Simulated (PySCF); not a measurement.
Ranking problems on computed properties.

Species are written as SMILES; each is one conformer at its optimised geometry, gas phase, non-relativistic unless stated. Electronic properties by PySCF.

Dipoles, sizes and rotational constants follow the conformer. The torsions of the flexible species, by atom-mapped SMILES:
- `[CH3:1][C:2]#[C:3][SiH2:4]/[C:5]([Cl:6])=[CH:7]/[SiH3:8]`: C3–Si4–C5–Cl6 -179°
- `[PH3+:1][BH2-:2][C:3]([Cl:4])([Cl:5])[Cl:6]`: P1–B2–C3–Cl4 -58°
- `[SiH3:1][CH2:2][Si:3]1([Cl:4])[CH:5]=[CH:6][CH:7]=[CH:8]1`: Si1–C2–Si3–Cl4 -65°
- `[CH:1]#[C:2][C@@H:3]1[SiH2:4][CH2:5][Si@@H:6]1[CH2:7][Cl:8]`: C5–Si6–C7–Cl8 65°
- `[CH3:1][CH:2]=[P@@:3]([CH3:4])([PH2:5])[C:6]([CH3:7])([CH3:8])[CH3:9]`: C2–P3–C6–C7 -72°, H–P5–P3–C2 33°, H–P5–P3–C2 -60°
- `[cH:1]1[cH:2][cH:3][c:4](-[c:5]2[cH:6][cH:7][cH:8][cH:9][cH:10]2)[cH:11][cH:12]1`: C3–C4–C5–C6 -38°

The conformers of `C#C[Si@]1(Cl)CCC[SiH2]1` aren't listed.

Problem. Rank by static isotropic polarisability, lowest first (CAM-B3LYP/def2-SVPD at PBE0-D3(BJ)/def2-SVP geometries).
A. `[SiH3]C[Si]1(Cl)C=CC=C1`
B. `CC#C[SiH2]/C(Cl)=C/[SiH3]`
C. `[PH3+][BH2-]C(Cl)(Cl)Cl`
D. `C#C[Si@]1(Cl)CCC[SiH2]1`
E. `C1[SiH2]C[SiH2]1`

Solution. E (75.8 au), C (96.9 au), A (119.1 au), D (122.6 au), B (129.9 au).

Problem. Give the two extremes of that set as polarisability volumes in Å³.

Solution. `C1[SiH2]C[SiH2]1`: 11.23 Å³; `CC#C[SiH2]/C(Cl)=C/[SiH3]`: 19.25 Å³.

Problem. Rank by lowest singlet excitation, lowest first (TDDFT CAM-B3LYP/def2-SVPD at PBE0-D3(BJ)/def2-SVP geometries).
A. `C1[SiH2]C[SiH2]1`
B. `C#C[Si@]1(Cl)CCC[SiH2]1`
C. `CC#C[SiH2]/C(Cl)=C/[SiH3]`
D. `[SiH3]C[Si]1(Cl)C=CC=C1`
E. `C#C[C@@H]1[SiH2]C[Si@@H]1CCl`

Solution. D (4.25 eV), B (5.35 eV), C (5.84 eV), E (6.00 eV), A (6.51 eV).

Problem. By how much do the two ends of that ranking differ?

Solution. By 2.26 eV, between `C1[SiH2]C[SiH2]1` and `[SiH3]C[Si]1(Cl)C=CC=C1`.

Problem. Rank by smallest rotational constant, highest first (PBE0-D3(BJ)/def2-SVP).
A. `C1=CC=C(C2=CC=CC=C2)C=C1`
B. `C#C[C@@H]1[SiH2]C[Si@@H]1CCl`
C. `[SiH3]C[Si]1(Cl)C=CC=C1`
D. `C1[SiH2]C[SiH2]1`
E. `[PH3+][BH2-]C(Cl)(Cl)Cl`
F. `CC=[P@@](C)(P)C(C)(C)C`

Solution. D (2.824 GHz), E (0.962 GHz), F (0.769 GHz), C (0.706 GHz), B (0.624 GHz), A (0.477 GHz).

Problem. Give the two extremes of that set in cm⁻¹.

Solution. `c1ccc(-c2ccccc2)cc1`: 0.0159 cm⁻¹; `C1[SiH2]C[SiH2]1`: 0.0942 cm⁻¹.

Problem. Rank by vertical ionisation energy, lowest first (ΔSCF CAM-B3LYP/def2-SVPD at PBE0-D3(BJ)/def2-SVP geometries).
A. `C#C[C@@H]1[SiH2]C[Si@@H]1CCl`
B. `[PH3+][BH2-]C(Cl)(Cl)Cl`
C. `CC#C[SiH2]/C(Cl)=C/[SiH3]`
D. `C1[SiH2]C[SiH2]1`
E. `C#C[Si@]1(Cl)CCC[SiH2]1`

Solution. A (8.96 eV), E (9.17 eV), C (9.53 eV), D (9.74 eV), B (10.41 eV).

Problem. Rank by HOMO energy, highest first (CAM-B3LYP/def2-SVPD at PBE0-D3(BJ)/def2-SVP geometries).
A. `[PH3+][BH2-]C(Cl)(Cl)Cl`
B. `C#C[C@@H]1[SiH2]C[Si@@H]1CCl`
C. `CC#C[SiH2]/C(Cl)=C/[SiH3]`
D. `C#C[Si@]1(Cl)CCC[SiH2]1`

Solution. B (-8.31 eV), D (-8.57 eV), C (-8.92 eV), A (-9.69 eV).

Problem. Give the two extremes of that set in hartree.

Solution. `[PH3+][BH2-]C(Cl)(Cl)Cl`: -0.356 Eh; `C#C[C@@H]1[SiH2]C[Si@@H]1CCl`: -0.306 Eh.

Problem. Rank by HOMO–LUMO gap, lowest first (CAM-B3LYP/def2-SVPD at PBE0-D3(BJ)/def2-SVP geometries).
A. `[PH3+][BH2-]C(Cl)(Cl)Cl`
B. `CC#C[SiH2]/C(Cl)=C/[SiH3]`
C. `C1[SiH2]C[SiH2]1`
D. `[SiH3]C[Si]1(Cl)C=CC=C1`

Solution. D (7.45 eV), B (8.86 eV), C (9.85 eV), A (9.99 eV).

Problem. Give the two extremes of that set in kcal/mol.

Solution. `[SiH3]C[Si]1(Cl)C=CC=C1`: 172 kcal/mol; `[PH3+][BH2-]C(Cl)(Cl)Cl`: 230 kcal/mol.

Wall time of the runs: PBE0-D3(BJ)/def2-SVP geometry optimisation (6 runs, 11 to 27 atoms), 17 s to 6.2 min each on 1 to 2 threads; TDDFT CAM-B3LYP/def2-SVPD (6 runs, 11 to 17 atoms), 53 s to 8 min each on one thread. They ran on various Arm Neoverse and Intel Xeon processors. Each time covers all that its run computed. The hosts were shared with other jobs, which can slow a run.
